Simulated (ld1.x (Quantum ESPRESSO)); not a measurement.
**Pt RRKJ: all-electron and pseudo phase curves**

| Property | Result |
| --- | --- |
| Element | Pt |
| Generator | ld1.x (Quantum ESPRESSO) 7.5 |
| Type | norm-conserving RRKJ (Kleinman–Bylander form) |
| Functional | PW91 |
| Relativity | scalar-relativistic |
| Frozen core | [Kr] 4d10 4f14 |
| Valence charge | 18 |
| Reference configuration | 5s2 5p6 5d9 6s0.75 6p0.25 |
| Partial waves | 5s (bound): rc 1.40 bohr; 5p (bound): rc 1.85 bohr; 5d (bound): rc 2.30 bohr |
| Local potential | all-electron potential smoothed inside 2.25 bohr (lloc = -1) |
| Core correction | a·sin(br)/r model core inside 1.20 bohr |
| rho0 | 0.02 |

Occupied shells without a wave of their own: 6p, 6s. They enter only through the test configuration that unscreens the potential, and ld1.x also counts them in the model core charge.

The phase is arctan(r·u′/u) with u = r·R(r), unwrapped; energies in Ry, scanned from -10 to 5 Ry. A pole is an energy at which the radial function vanishes at the test radius. The pseudo phase is shifted by a multiple of π to meet the all-electron one at the reference energy, and phase errors are pseudo minus all-electron; the curves can meet again beyond the range given. Levels narrower than the energy grid can be missing from the lists of poles. n/a: not evaluated, since a narrow level or a reset projector energy made the automatic matching unsafe.

For each channel, where are the poles, and over which energies does the pseudopotential scatter like the atom?

```
channel  radius (bohr)  reference energy (Ry)  poles, all-electron  poles, pseudo  unbroken range about the reference energy with phases within 0.05 rad  phase error 1 Ry above the reference energy (rad)
      s           2.49                  -7.53                 2.12           1.91                                                                    n/a                                                n/a
      p           2.49                  -4.17          -4.10, 4.02    -4.10, 4.28                                                              below 0.0                                             +0.001
      d           2.49                  -0.50                -0.01           0.00                                                              below 2.0                                             +0.006
```

ld1.x takes every shell without a wave as core, so the model core holds the 6p, 6s electrons as well and exchange and correlation see them twice. This cancels in the reference configuration, but the file is broken for other ones, and its errors say nothing about a proper core correction.

Phases in the s channel:

| E (Ry) | all-electron | pseudo |
| --- | --- | --- |
| -10.00 | 1.435 | 1.435 |
| -9.76 | 1.433 | 1.433 |
| -9.52 | 1.431 | 1.431 |
| -9.28 | 1.428 | 1.429 |
| -9.04 | 1.426 | 1.426 |
| -8.80 | 1.423 | 1.423 |
| -8.56 | 1.420 | 1.420 |
| -8.32 | 1.417 | 1.417 |
| -8.08 | 1.412 | 1.412 |
| -7.84 | 1.404 | 1.404 |
| -7.60 | 1.349 | 1.349 |
| -7.36 | -1.712 | -1.712 |
| -7.12 | -1.726 | -1.726 |
| -6.88 | -1.733 | -1.733 |
| -6.64 | -1.738 | -1.738 |
| -6.40 | -1.743 | -1.742 |
| -6.16 | -1.747 | -1.747 |
| -5.92 | -1.752 | -1.752 |
| -5.68 | -1.757 | -1.757 |
| -5.44 | -1.763 | -1.762 |
| -5.20 | -1.769 | -1.768 |
| -4.96 | -1.775 | -1.774 |
| -4.72 | -1.782 | -1.781 |
| -4.48 | -1.790 | -1.789 |
| -4.24 | -1.798 | -1.797 |
| -4.00 | -1.808 | -1.806 |
| -3.76 | -1.818 | -1.817 |
| -3.52 | -1.831 | -1.829 |
| -3.28 | -1.845 | -1.842 |
| -3.04 | -1.861 | -1.858 |
| -2.80 | -1.880 | -1.877 |
| -2.56 | -1.904 | -1.899 |
| -2.32 | -1.933 | -1.927 |
| -2.08 | -1.969 | -1.961 |
| -1.84 | -2.017 | -2.006 |
| -1.60 | -2.081 | -2.066 |
| -1.36 | -2.174 | -2.151 |
| -1.12 | -2.316 | -2.278 |
| -0.88 | -2.546 | -2.485 |
| -0.64 | -2.924 | -2.829 |
| -0.40 | -3.433 | -3.328 |
| -0.16 | -3.876 | -3.808 |
| 0.08 | -4.159 | -4.125 |
| 0.32 | -4.331 | -4.316 |
| 0.56 | -4.441 | -4.437 |
| 0.80 | -4.516 | -4.519 |
| 1.04 | -4.572 | -4.579 |
| 1.28 | -4.614 | -4.625 |
| 1.52 | -4.648 | -4.663 |
| 1.76 | -4.677 | -4.695 |
| 2.00 | -4.701 | -4.723 |
| 2.24 | -4.723 | -4.749 |
| 2.48 | -4.742 | -4.775 |
| 2.72 | -4.761 | -4.800 |
| 2.96 | -4.778 | -4.827 |
| 3.20 | -4.795 | -4.857 |
| 3.44 | -4.813 | -4.893 |
| 3.68 | -4.831 | -4.937 |
| 3.92 | -4.850 | -4.997 |
| 4.16 | -4.870 | -5.085 |
| 4.40 | -4.893 | -5.235 |
| 4.64 | -4.918 | -5.535 |
| 4.88 | -4.949 | -6.176 |

The calculation behind this took 6.3 s on one thread (processor not recorded).
